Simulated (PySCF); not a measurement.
Problem. What does the PBE0-D3(BJ)/def2-SVP structure of ZrCp2Cl2 (`[Cl][Zr+2]12345678([Cl])(<-[cH]9[cH]->1[cH]->2[cH-]->3[cH]->49)<-[cH]1[cH]->5[cH]->6[cH-]->7[cH]->81`) look like in three dimensions? (Singlet state.)

Solution. 
```xyz
23
C10H10Cl2Zr angstrom
Zr     0.681   -0.035   -0.001
C     -1.337    0.230    1.470
C     -0.412    1.216    1.878
C      0.702    0.556    2.463
C      0.472   -0.830    2.396
C     -0.778   -1.041    1.759
H     -2.308    0.412    1.014
H     -0.530    2.294    1.771
H      1.595    1.042    2.852
H      1.157   -1.609    2.725
H     -1.238   -2.008    1.557
C     -1.205   -0.610   -1.534
C     -0.057   -1.184   -2.121
C      0.805   -0.133   -2.521
C      0.174    1.093   -2.210
C     -1.059    0.806   -1.583
H     -2.060   -1.154   -1.135
H      0.152   -2.248   -2.214
H      1.791   -0.251   -2.966
H      0.590    2.084   -2.378
H     -1.782    1.541   -1.232
Cl     2.313    1.742   -0.007
Cl     2.193   -1.923   -0.004
```

Any rigid rotation of these coordinates is as good. Atoms count from 1 in this order. Zr1 (zirconium bonded to 10 C and 2 Cl) has angles from 32.2° to 168.3°. The C–Zr distances run from 2.497 Å (Zr1–C16) to 2.535 Å (Zr1–C5), a spread of 0.038 Å.

Bonds between heavy atoms (Å): Zr1–C2 2.511, Zr1–C3 2.509, Zr1–C4 2.534, Zr1–C5 2.535, Zr1–C6 2.498, Zr1–C12 2.498, Zr1–C13 2.522, Zr1–C14 2.525, Zr1–C15 2.531, Zr1–C16 2.497, Zr1–Cl22 2.412, Zr1–Cl23 2.419, C2–C3 1.412, C2–C6 1.417, C3–C4 1.421, C4–C5 1.407, C5–C6 1.419, C12–C13 1.411, C12–C16 1.424, C13–C14 1.417, C14–C15 1.414, C15–C16 1.412.

Theory: PySCF, PBE0-D3(BJ)/def2-SVP geometry optimisation, gas phase, def2 core potentials past Kr.

Point group: near Cs, missed by 0.40 Å at most; the miss may be what the optimiser left on a soft mode. Not checked by PBE0-D3(BJ)/def2-SVP frequencies. Torsions: Zr1–C2–C3–Zr1 0°, Zr1–C2–C6–Zr1 0°, Zr1–C3–C4–Zr1 0°, Zr1–C4–C5–Zr1 0°, Zr1–C5–C6–Zr1 0°.

The run took 9.1 min wall, 13 min CPU on 2 threads, Arm Neoverse V2 (aarch64), shared host with 96 logical CPUs at a one-minute load of 44, and the process peaked at 1.7 GiB of memory. This is the geometry optimisation.
